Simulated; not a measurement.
All-electron atom: U71+ in [Ar] 3d3.

Calculated with a radial shooting solver on a logarithmic mesh with Libxc functionals: scalar-relativistic Kohn-Sham, PBE, spin-polarised, spherical densities, finite nucleus; open shells are filled with parallel spins first (spin-orbit coupling, left out, can overturn this in heavy ions); Fermi nuclear charge, rms radius 5.8571 fm.

Energy parts (hartree):
| part | energy |
|---|---|
| total | -22260.7743 |
| kinetic | 26998.0378 |
| electron-nucleus | -51398.8870 |
| Hartree | 2399.7943 |
| exchange-correlation | -259.7194 |

Orbitals (lengths in bohr, moments of r in powers of bohr):
orbital,occ.,eigenvalue (hartree),<1/r>,<r^4>
1s up,1,-4469.380,122.6,1.959e-07
1s down,1,-4469.371,122.6,1.959e-07
2s up,1,-1001.255,29.06,0.00002607
2s down,1,-1000.529,29.08,0.00002602
2p up,3,-867.5048,24.29,0.00002342
2p down,3,-866.8850,24.30,0.00002335
3s up,1,-384.2392,11.28,0.0007692
3s down,1,-383.3213,11.26,0.0007724
3p up,3,-346.0639,9.941,0.0008596
3p down,3,-345.1697,9.921,0.0008640
3d up,3,-317.7750,9.227,0.0005986
3d down,0,-316.6350,9.216,0.0006034
4s up,0,-198.9681,5.778,0.009231
4s down,0,-198.6305,5.768,0.009274
4p up,0,-183.9095,5.255,0.01070
4p down,0,-183.5839,5.247,0.01076

The highest occupied level is 3d up at -8647.1 eV. The spin density at the nucleus is -203.3 e/bohr^3 (1s -29.1, 2s -607.1, 3s 432.9). The density falls to 0.001 e/bohr^3 at r = 0.48 bohr.

The run behind this took 0.14 s of wall time on one thread (processor not recorded).
